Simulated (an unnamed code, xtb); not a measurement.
## CHAlNNa: 3 structures ranked

3 gas-phase structures of CHAlNNa, found in a search over its isomers (lower ones may exist). Each was relaxed with GFN2-xTB:

A. a singlet given by its coordinates
B. `[Na][Al]1[CH]=[N]1`, a singlet
C. a singlet given by its coordinates

C (Å):

```xyz
5

C    -1.0695    0.9773   -1.3610
Al    0.3647    2.1151   -0.4952
N    -1.7214    0.1333   -0.8875
Na   -0.8108    0.2990    1.1609
H     0.9252    3.1051   -1.6168
```

Close contacts (Å): C1–Al2 2.03, C1–N3 1.17, C1–Na4 2.62, Al2–Na4 2.72, N3–Na4 2.25, Al2–H5 1.60.

A (Å):

```xyz
5

C    -1.2170   -0.7853    0.1124
Al   -0.1861    1.7971   -1.0181
N    -0.7751    0.1722   -0.4145
Na   -0.7133    3.9805    0.5204
H     0.5157    1.3803   -2.3883
```

Close contacts (Å): C1–N3 1.18, Al2–N3 1.83, Al2–Na4 2.72, Al2–H5 1.59.

Estimate their order in r2SCAN-D4/def2-SVP energy at these geometries, lowest first.

Calculated order at r2SCAN-D4/def2-SVP: C (0.000), A (0.085), B (1.068) eV.

Energies above the lowest of each column, in eV; the last columns are at PBE0-D3(BJ)/def2-SVP geometries and were run for some of them only (a dash: not run or not comparable):

| structure | GFN2-xTB | HF/STO-3G | r2SCAN-D4/def2-SVP | PBE0-D3(BJ)/def2-SVP | CCSD(T)/def2-TZVPP |
| --- | --- | --- | --- | --- | --- |
| C | 0.211 | 0.000 | 0.000 | 0.000 | 0.000 |
| A | 0.000 | 0.021 | 0.085 | 0.126 | 0.113 |
| B | 1.454 | 2.168 | 1.068 | – | – |

CCSD(T)/def2-TZVPP puts C lowest of those it was run on; GFN2-xTB picks A. Some further structures that were screened fall inside this span and aren't listed. Frequencies (PBE0-D3(BJ)/def2-SVP) were run for A, C alone.

Programs: unnamed code, xtb 6.7.1.

Wall times with 5 atoms in the input: unnamed code (12 runs), 0.41 to 97 s each. They ran on one thread of Intel Xeon at 2.5 GHz (Skylake/Cascade Lake). The times give a sense of scale. The hosts were shared with other jobs. The unnamed code was a development build.
